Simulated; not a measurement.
BrCs (SMILES [Br][Cs]), singlet, geometry from GFN2-xTB (such geometries of metal compounds can be far from the true shape) (core potentials on Cs); BLYP/def2-SV(P).

This input is right and runs as meant.

The program was given this input:
Input:
```yaml
crystal:
  periodic: [false, false, false]
  atoms:
    - {symbol: Cs, position_ang: [-0.00000000, -0.00000000, -1.19327963]}
    - {symbol: Br, position_ang: [0.00000000, 0.00000000, 1.87515370]}
basis:
  gaussian:
    orbitals: def2-SV_P_.json
hamiltonian:
  xc: blyp
```
The basis file holds def2-SV(P) in the JSON format of the Basis Set Exchange.

It converges to -2594.06918 Eh.

Edit:
Input:
```diff
-    - {symbol: Br, position_ang: [0.00000000, 0.00000000, 1.87515370]}
+    - {symbol: Br, position_ang: [0.00000000, 0.00000000, -0.27274963]}
 basis:
```

Task: What does the program do after this edit?

Result: Two atoms were placed far too close. The run ends without an error, but with the wrong result: -2581.19028 Eh against -2594.06918 Eh for the correct input (12.88 Eh).

Edit:
```diff
   xc: blyp
+kpoints:
+  mp_grid: {grid: [1, 1, 1]}
```

Task: Predict the outcome of the edited job.

Result: A plane-wave key was typed in a Gaussian-basis run. The program stops before any SCF cycle: `Error: invalid value for 'basis.gaussian': such a run doesn't read kpoints; remove what it names`.

Edit:
```diff
   atoms:
-    - {symbol: Cs, position_ang: [-0.00000000, -0.00000000, -1.19327963]}
+    - {symbol: Cs, position: [-0.00000000, -0.00000000, -1.19327963]}
```

Task: What happens when this is run?

Result: position was typed without its unit. The program stops before any SCF cycle: `Error: invalid value for 'crystal.atoms': an atom of a molecule in open space has symbol and position_ang alone`.

Edit:
```diff
   xc: blyp
+total_charge: 1
```

Task: What does the program do after this edit?

Result: The charge was typed as 1. The run ends without an error, but with the wrong result: -2593.77744 Eh against -2594.06918 Eh for the correct input (183.1 kcal/mol). Signs: <S^2> 0.75 in place of 0.00.
